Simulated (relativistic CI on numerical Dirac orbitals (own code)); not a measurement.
## Inner-shell lines of Rh³⁰⁺

Computed by Dirac-Coulomb-Breit CI, separate exchange-only KLI orbitals for each configuration, model QED (radiative potential, 1s self-energy scaled to tabulated hydrogen-like ionisation energies), unscaled Slater integrals (own radial code, finite nucleus).

Configurations in the expansion (outside the closed core 1s2 2p6): 2s2 3s2 3p3, 2s 3s2 3p4, 2s 3s2 3p3 4p, 2s 3s 3p4 4p, 2s2 3s 3p4, 2s 3s 3p5. Levels of other configurations are missing.

The table holds the strongest lines. The upper levels have an inner-shell vacancy. Auger decay, open to those above the ionisation limit, is not computed, and radiative decays to configurations outside the model are missing too. Absolute energies can be off by a few tenths of a per cent, so close lines can change order. LS names give the leading component, which can be well under half, for lower levels too. Brackets number the levels in order of energy.

```csv
E (eV),Upper,Lower,A (s⁻¹),gA (s⁻¹)
3147.5,2s 3s2 3p4 4P_5/2 [14],2s2 3s2 3p3 2D°_5/2 [3],1.52e+13,9.09e+13
3147.7,2s 3s2 3p4 2P_1/2 [18],2s2 3s2 3p3 2P°_3/2 [5],3.60e+13,7.20e+13
3150.7,2s 3s2 3p4 2D_5/2 [19],2s2 3s2 3p3 2P°_3/2 [5],3.05e+13,1.83e+14
3151.0,2s 3s2 3p4 2S_1/2 [16],2s2 3s2 3p3 2P°_1/2 [4],4.05e+13,8.10e+13
3152.1,2s 3s2 3p4 2P_3/2 [15],2s2 3s2 3p3 2D°_5/2 [3],4.20e+13,1.68e+14
3152.6,2s 3s2 3p4 2D_3/2 [20],2s2 3s2 3p3 2P°_3/2 [5],1.94e+13,7.74e+13
3154.2,2s 3s2 3p4 4P_5/2 [14],2s2 3s2 3p3 2D°_3/2 [2],2.02e+13,1.21e+14
3163.3,2s 3s 3p5 2P°_3/2 [25],2s2 3s 3p4 2D_5/2 [10],4.38e+13,1.75e+14
3175.6,2s 3s2 3p4 2P_1/2 [18],2s2 3s2 3p3 2P°_1/2 [4],3.69e+13,7.38e+13
3177.2,2s 3s 3p5 2P°_3/2 [27],2s2 3s 3p4 2P_3/2 [12],4.12e+13,1.65e+14
3180.6,2s 3s2 3p4 2D_3/2 [20],2s2 3s2 3p3 2P°_1/2 [4],2.79e+13,1.12e+14
3181.8,2s 3s2 3p4 4P_5/2 [14],2s2 3s2 3p3 4S°_3/2 [1],2.22e+13,1.33e+14
3186.4,2s 3s2 3p4 2P_3/2 [15],2s2 3s2 3p3 4S°_3/2 [1],7.34e+13,2.93e+14
3187.3,2s 3s2 3p4 4P_3/2 [17],2s2 3s2 3p3 2D°_3/2 [2],4.23e+13,1.69e+14
3187.6,2s 3s2 3p4 2D_5/2 [19],2s2 3s2 3p3 2D°_5/2 [3],4.81e+13,2.89e+14
3187.6,2s 3s 3p5 4P°_1/2 [26],2s2 3s 3p4 2D_3/2 [9],8.78e+13,1.76e+14
3187.7,2s 3s 3p5 4P°_5/2 [22],2s2 3s 3p4 4P_5/2 [6],5.30e+13,3.18e+14
3188.1,2s 3s 3p5 2P°_1/2 [24],2s2 3s 3p4 4P_3/2 [8],7.76e+13,1.55e+14
3189.2,2s 3s2 3p4 2S_1/2 [21],2s2 3s2 3p3 2P°_3/2 [5],9.22e+13,1.84e+14
3189.5,2s 3s2 3p4 2D_3/2 [20],2s2 3s2 3p3 2D°_5/2 [3],5.64e+13,2.26e+14
3191.1,2s 3s2 3p4 2P_1/2 [18],2s2 3s2 3p3 2D°_3/2 [2],6.47e+13,1.29e+14
3194.1,2s 3s2 3p4 2S_1/2 [16],2s2 3s2 3p3 4S°_3/2 [1],4.34e+13,8.67e+13
3195.0,2s 3s 3p5 2P°_3/2 [27],2s2 3s 3p4 2D_5/2 [10],5.10e+13,2.04e+14
3195.9,2s 3s 3p5 4P°_3/2 [23],2s2 3s 3p4 4P_5/2 [6],4.80e+13,1.92e+14
4005.7,2s 3s2 3p3 4p 4F_7/2 [44],2s2 3s2 3p3 2D°_5/2 [3],9.24e+12,7.39e+13
4007.6,2s 3s 3p4 4p 4D°_7/2 [86],2s2 3s 3p4 4P_5/2 [6],9.53e+12,7.62e+13
4013.9,2s 3s 3p4 4p 4D°_5/2 [89],2s2 3s 3p4 4P_5/2 [6],2.25e+13,1.35e+14
4018.0,2s 3s 3p4 4p 4D°_7/2 [91],2s2 3s 3p4 4P_5/2 [6],1.27e+13,1.01e+14
4020.4,2s 3s2 3p3 4p 4P_5/2 [36],2s2 3s2 3p3 4S°_3/2 [1],2.34e+13,1.41e+14
4021.5,2s 3s2 3p3 4p 2D_5/2 [59],2s2 3s2 3p3 2D°_5/2 [3],1.84e+13,1.11e+14
4021.6,2s 3s2 3p3 4p 4P_3/2 [52],2s2 3s2 3p3 2D°_3/2 [2],1.80e+13,7.21e+13
4022.3,2s 3s2 3p3 4p 4P_5/2 [53],2s2 3s2 3p3 2D°_3/2 [2],1.57e+13,9.41e+13
4022.3,2s 3s2 3p3 4p 2D_5/2 [76],2s2 3s2 3p3 2P°_3/2 [5],2.13e+13,1.28e+14
4022.3,2s 3s2 3p3 4p 2F_7/2 [60],2s2 3s2 3p3 2D°_5/2 [3],1.73e+13,1.38e+14
4023.2,2s 3s2 3p3 4p 2D_3/2 [69],2s2 3s2 3p3 2P°_1/2 [4],1.86e+13,7.45e+13
```

Cost: the run behind this needed 0.19 s on one thread (processor not recorded).
